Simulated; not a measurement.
**Nudged elastic band run: FGaH₄O₂Se**

The input (input.yaml):

```yaml
crystal:
  periodic: [false, false, false]
  atoms:
    - { symbol: Ga, position_ang: [-0.173036, -0.343768, -0.654557] }
    - { symbol: F, position_ang: [1.394155, -1.096622, -0.856363] }
    - { symbol: O, position_ang: [-0.645637, 0.870279, -1.853582] }
    - { symbol: O, position_ang: [-1.403834, -1.228258, 0.260463] }
    - { symbol: H, position_ang: [2.102897, 0.472183, 1.518063] }
    - { symbol: Se, position_ang: [0.805177, 1.127356, 1.563691] }
    - { symbol: H, position_ang: [-0.016061, 1.137525, -2.503577] }
    - { symbol: H, position_ang: [-2.308581, -1.113175, 0.016946] }
    - { symbol: H, position_ang: [0.24502, 0.174481, 2.508919] }
basis:
  gaussian: { orbitals: def2-SVP }
hamiltonian:
  xc: hf
neb:
  order_check: false
  images: 5
  f_tol: 0.03
  max_iterations: 60
  final_atoms:
    - { symbol: Ga, position_ang: [-0.39815052, 0.17955921, -0.17241286] }
    - { symbol: F, position_ang: [1.60795082, -1.02560871, -0.34393624] }
    - { symbol: O, position_ang: [-0.48366316, 0.68594059, -1.86452189] }
    - { symbol: O, position_ang: [-1.41477799, -1.1612888, 0.36509992] }
    - { symbol: H, position_ang: [2.1077889, -0.74553473, 0.36350215] }
    - { symbol: Se, position_ang: [0.57933158, 1.50710284, 1.51740025] }
    - { symbol: H, position_ang: [-0.06865254, 1.47570014, -2.1689001] }
    - { symbol: H, position_ang: [-1.88820953, -1.65696901, -0.28427135] }
    - { symbol: H, position_ang: [-0.04151756, 0.74109946, 2.5880431] }
  initial_path:
    images:
      - { positions_ang: [[-0.173036, -0.343768, -0.654557], [1.394155, -1.096622, -0.856363], [-0.645637, 0.870279, -1.853582], [-1.403834, -1.228258, 0.260463], [2.102897, 0.472183, 1.518063], [0.805177, 1.127356, 1.563691], [-0.016061, 1.137525, -2.503577], [-2.308581, -1.113175, 0.016946], [0.24502, 0.174481, 2.508919]] }
      - { positions_ang: [[-0.23414736, -0.21722816, -0.58642755], [1.44741005, -1.0278689, -0.66638226], [-0.63388089, 0.82041493, -1.9106594], [-1.40707112, -1.18179296, 0.29061658], [1.97999345, 0.24185614, 1.24245674], [0.85089737, 1.18039864, 1.61750556], [-0.00528275, 1.19449308, -2.48280641], [-2.24588283, -1.24338283, -0.03582874], [0.24806409, 0.23311108, 2.53152847]] }
      - { positions_ang: [[-0.29525872, -0.09068833, -0.5182981], [1.5006651, -0.95911581, -0.47640151], [-0.62212479, 0.77055086, -1.9677368], [-1.41030824, -1.13532793, 0.32077015], [1.85708989, 0.01152927, 0.96685049], [0.89661773, 1.23344127, 1.67132012], [0.00549549, 1.25146117, -2.46203582], [-2.18318465, -1.37359066, -0.08860348], [0.25110818, 0.29174116, 2.55413794]] }
      - { positions_ang: [[-0.35637008, 0.03585151, -0.45016864], [1.55392015, -0.89036271, -0.28642077], [-0.61036868, 0.72068678, -2.0248142], [-1.41354536, -1.08886289, 0.35092373], [1.73418634, -0.21879759, 0.69124423], [0.9423381, 1.28648391, 1.72513469], [0.01627374, 1.30842925, -2.44126523], [-2.12048648, -1.50379849, -0.14137821], [0.25415227, 0.35037124, 2.57674741]] }
      - { positions_ang: [[-0.37029689, 0.08375408, -0.35758338], [1.57193038, -0.93544471, -0.30559259], [-0.56813351, 0.70910472, -1.97138343], [-1.41395624, -1.11300486, 0.35564912], [1.85872052, -0.39437664, 0.58199687], [0.82133593, 1.36002355, 1.65588987], [-0.01203502, 1.36418621, -2.35047685], [-2.04306083, -1.55485533, -0.18900926], [0.15559566, 0.48061398, 2.58051264]] }
      - { positions_ang: [[-0.38422371, 0.13165664, -0.26499812], [1.5899406, -0.98052671, -0.32476441], [-0.52589833, 0.69752265, -1.91795266], [-1.41436711, -1.13714683, 0.36037452], [1.98325471, -0.56995569, 0.47274951], [0.70033375, 1.4335632, 1.58664506], [-0.04034378, 1.41994318, -2.25968847], [-1.96563518, -1.60591217, -0.2366403], [0.05703905, 0.61085672, 2.58427787]] }
      - { positions_ang: [[-0.39815052, 0.17955921, -0.17241286], [1.60795082, -1.02560871, -0.34393624], [-0.48366316, 0.68594059, -1.86452189], [-1.41477799, -1.1612888, 0.36509992], [2.1077889, -0.74553473, 0.36350215], [0.57933158, 1.50710284, 1.51740025], [-0.06865254, 1.47570014, -2.1689001], [-1.88820953, -1.65696901, -0.28427135], [-0.04151756, 0.74109946, 2.5880431]] }
```

Run as:

```bash
$ dft run input.yaml --threads 2 --pin off --max-ram 3072MiB --backend cpu --events-out ev --progress --plain --runs-dir out
```

Output, in part (warnings, iteration lines, the closing report on the highest movable image, with atoms numbered from 0):

```
NEB end point (image 0): max|allowed force component| = 1.863e-2 eV/Å (the criterion of neb.relax_end_points is 1.000e-2)
NEB end point (image 6): max|allowed force component| = 6.902e-3 eV/Å (the criterion of neb.relax_end_points is 1.000e-2)
NEB iter   1: max|band force component| = 3.720e0 eV/Å  barrier→ = 1.4144 eV  barrier← = 1.3884 eV  Δτ_max = 0.2000 Å  (251 SCF iters)
NEB iter   2: max|band force component| = 1.706e0 eV/Å  barrier→ = 0.8820 eV  barrier← = 0.8560 eV  Δτ_max = 0.1942 Å  (166 SCF iters)
NEB iter   3: max|band force component| = 9.062e-1 eV/Å  barrier→ = 0.8978 eV  barrier← = 0.8718 eV  Δτ_max = 0.1109 Å  (164 SCF iters)
NEB iter   4: max|band force component| = 5.615e-1 eV/Å  barrier→ = 0.7885 eV  barrier← = 0.7625 eV  Δτ_max = 0.1481 Å  (168 SCF iters)
NEB iter   5: max|band force component| = 1.279e0 eV/Å  barrier→ = 0.7219 eV  barrier← = 0.6960 eV  CI = image 3  Δτ_max = 0.1605 Å  (166 SCF iters)
NEB iter   6: max|band force component| = 4.232e-1 eV/Å  barrier→ = 0.9556 eV  barrier← = 0.9296 eV  CI = image 3  Δτ_max = 0.0803 Å  (174 SCF iters)
NEB iter   7: max|band force component| = 2.272e-1 eV/Å  barrier→ = 0.9129 eV  barrier← = 0.8870 eV  CI = image 3  Δτ_max = 0.0538 Å  (173 SCF iters)
NEB iter   8: max|band force component| = 1.459e-1 eV/Å  barrier→ = 0.9061 eV  barrier← = 0.8801 eV  CI = image 3  Δτ_max = 0.0438 Å  (175 SCF iters)
NEB iter   9: max|band force component| = 7.663e-2 eV/Å  barrier→ = 0.9030 eV  barrier← = 0.8770 eV  CI = image 3  Δτ_max = 0.0484 Å  (174 SCF iters)
NEB iter  10: max|band force component| = 6.519e-2 eV/Å  barrier→ = 0.9020 eV  barrier← = 0.8760 eV  CI = image 3  Δτ_max = 0.0183 Å  (174 SCF iters)
NEB iter  11: max|band force component| = 4.016e-2 eV/Å  barrier→ = 0.9015 eV  barrier← = 0.8755 eV  CI = image 3  Δτ_max = 0.0083 Å  (176 SCF iters)
NEB iter  12: max|band force component| = 2.937e-2 eV/Å  barrier→ = 0.9013 eV  barrier← = 0.8754 eV  CI = image 3  Δτ_max = 0.0000 Å  (392 SCF iters)
Total energy: -124462.62231495 eV, -4573.9170062789 hartree
Atom 0 at    -0.284182    -0.067432    -0.364030 Å, force     0.021333    -0.005478     0.009670 eV/Å
Atom 1 at     1.487413    -0.787522    -0.305071 Å, force    -0.004855     0.008048    -0.004676 eV/Å
Atom 2 at    -0.565038     0.804482    -1.869826 Å, force    -0.029675     0.005624    -0.023102 eV/Å
Atom 3 at    -1.450526    -1.194585     0.325830 Å, force    -0.012146     0.000891     0.004098 eV/Å
Atom 4 at     1.655831    -0.014885     0.652814 Å, force     0.003006    -0.004296     0.002763 eV/Å
Atom 5 at     0.882109     1.198608     1.540988 Å, force     0.002185     0.002394    -0.001510 eV/Å
Atom 6 at     0.138326     1.171307    -2.379531 Å, force     0.016179    -0.004780     0.016247 eV/Å
Atom 7 at    -2.224211    -1.416599    -0.167360 Å, force     0.006105    -0.001051    -0.001526 eV/Å
Atom 8 at     0.360379     0.306627     2.566188 Å, force    -0.002131    -0.001351    -0.001965 eV/Å
Dipole moment:     0.100390     0.168273     0.054669 e Å
```

The forces met the threshold. A vibrational analysis at the climbing image gives one clearly imaginary mode, 1444i cm⁻¹: a first-order saddle point. The orbitals stay closed-shell, which can raise the energy where a bond breaks towards radicals; this wasn't checked here.

Final band (atoms are numbered from 1 in the order of the input):

| image | path coordinate (Å) | energy (kJ/mol) | H5–Se6 (Å) | F2–H5 (Å) |
| --- | --- | --- | --- | --- |
| 0 | 0.00 | 0.0 | 1.45 | 2.93 |
| 1 | 0.50 | 4.4 | 1.45 | 2.43 |
| 2 | 0.99 | 27.4 | 1.47 | 1.86 |
| 3 | 1.49 | 87.0 | 1.69 | 1.24 |
| 4 | 2.01 | 20.6 | 2.24 | 0.94 |
| 5 | 2.53 | 4.9 | 2.68 | 0.91 |
| 6 | 3.05 | 2.5 | 2.96 | 0.91 |

Run time: 2.5 min on 2 threads of Arm Neoverse V2, with other jobs on the host, peak memory 0.36 GiB.
